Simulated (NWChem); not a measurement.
# C$_{3}$H$_{3}$NOSi; SMILES N#CC1=C[SiH2]O1

```xyz
9

N     -0.0736    -3.0257     0.0000
C     -0.0115    -1.8537     0.0000
C      0.0984    -0.4226     0.0000
C      1.2084     0.3812     0.0000
Si    -0.0355     1.7631     0.0000
O     -1.0695     0.3251     0.0000
H      2.2651     0.0984     0.0000
H     -0.2341     2.5841     1.2366
H     -0.2341     2.5841    -1.2366
```
Atoms are numbered in this order, from 1.

The geometry was optimised at PBE-D3(BJ)/def2-SVP. B3LYP is NWChem's, with the RPA form of VWN correlation.

Symmetry labels are those of Cs in the frame above (b1 and b2, or b-type labels, depend on it).

**Question.** List the 4 lowest vertical singlet excitations from B3LYP/6-31G* (spherical d), full TDDFT (NWChem).

**Answer.** 
| state | energy (eV) | oscillator strength | symmetry | leading excitation (squared amplitude) |
|---|---|---|---|---|
| S1 | 4.77 | 0.002 | a" | HOMO → LUMO+1 (1.00) |
| S2 | 4.87 | 0.120 | a' | HOMO → LUMO (0.96) |
| S3 | 5.92 | 0.003 | a" | HOMO−1 → LUMO (0.92) |
| S4 | 6.46 | 0.000 | a" | HOMO → LUMO+2 (0.85) |
